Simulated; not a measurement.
The numbers below are computed, except where a source is named.
Neutral meitnerium, 109 electrons, occupied as [Rn] 5f14 6d4 7s2 7p3 (a chosen configuration; the ground configuration is not known).

Code: a radial shooting solver on a logarithmic mesh with Libxc functionals. Model: scalar-relativistic Kohn-Sham, BLYP, spin-unpolarised, spherical densities, point nucleus.

Energy parts (Ry):
part                        energy
total                  -87406.2639
kinetic                114745.4359
electron-nucleus      -232120.0642
Hartree                 31268.9087
exchange-correlation    -1300.5444

Orbitals (lengths in bohr, moments of r in powers of bohr):
orbital,occ.,eigenvalue (Ry),<r>
1s,2,-13205.13,0.01025
2s,2,-2653.406,0.04311
2p,6,-2018.477,0.04307
3s,2,-705.5342,0.1124
3p,6,-535.7911,0.1216
3d,10,-429.4382,0.1120
4s,2,-198.5774,0.2401
4p,6,-143.7396,0.2683
4d,10,-103.2423,0.2771
4f,14,-64.76912,0.2640
5s,2,-50.39715,0.4768
5p,6,-32.35155,0.5509
5d,10,-17.82652,0.6251
5f,14,-4.50821,0.7735
6s,2,-9.15878,0.9922
6p,6,-4.50860,1.243
6d,4,-1.04635,1.779
7s,2,-1.02870,2.415
7p,3,-0.28152,3.666

The highest occupied level is 7p at -3.830 eV. Summed over all electrons, <r^2> = 106.2 bohr^2, which gives a Langevin (diamagnetic) susceptibility term of -84.1 x 10^-6 cm^3/mol.

The run behind this took 0.2 s on one thread (processor not recorded).
